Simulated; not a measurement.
`CO[SiH](O)C=O` → `O=CO` + `CO[SiH]`  (silylene formation by 1,1-elimination)

Isolated molecules relaxed with PBE0-D4/def2-TZVP; ΔE leaves out vibrations. CCSD(T)/CBS adds triple-zeta CCSD(T) − MP2 to the extrapolated MP2 energy (def2 sets, frozen cores). This one scheme is used for every species. Functionals use def2-TZVPP. B3LYP here is the variant with VWN-RPA as its local correlation; programs differ in this. Each species was taken in one conformer, which may not be the lowest.

(1) Is it downhill or uphill in electronic energy at CCSD(T)/CBS, and by how much? (An estimate is asked.)

(2) What do these levels give: ωB97M-V, PBE0, B3LYP, CCSD/def2-TZVPP, MP2/def2-QZVPP, SCS-MP2/def2-QZVPP? (Best estimate.)

Largest T1 diagnostic among the species: 0.016.

## Answers

(1) Computed: Uphill: ΔE = +245.7 kJ/mol.

(2) The program gave: ωB97M-V 230.7, PBE0 225.0, B3LYP 213.6, CCSD/def2-TZVPP 236.0, MP2/def2-QZVPP 256.4, SCS-MP2/def2-QZVPP 250.2 kJ/mol.

From PBE to PBE0 (25 % exact exchange), in def2-TZVPP and without D4, ΔE moves by +19.9 kJ/mol. The D4 term adds +13.6 kJ/mol with B3LYP and +7.6 kJ/mol with PBE0; it sums over pairs of atoms, weighted by their polarisabilities, and B3LYP, whose exchange is more repulsive, gets the larger term.

Wall-clock times of runs on species here (5 to 12 atoms): PBE0-D4/def2-TZVPP single point (3 runs), 1.4 to 3.6 s each on 2 to 4 threads; CCSD(T)/def2-QZVPP single point, 8 min on 2 threads. They ran on AMD EPYC or Arm Neoverse V2 (where recorded). Some hosts were shared with other jobs. The program was a development build.
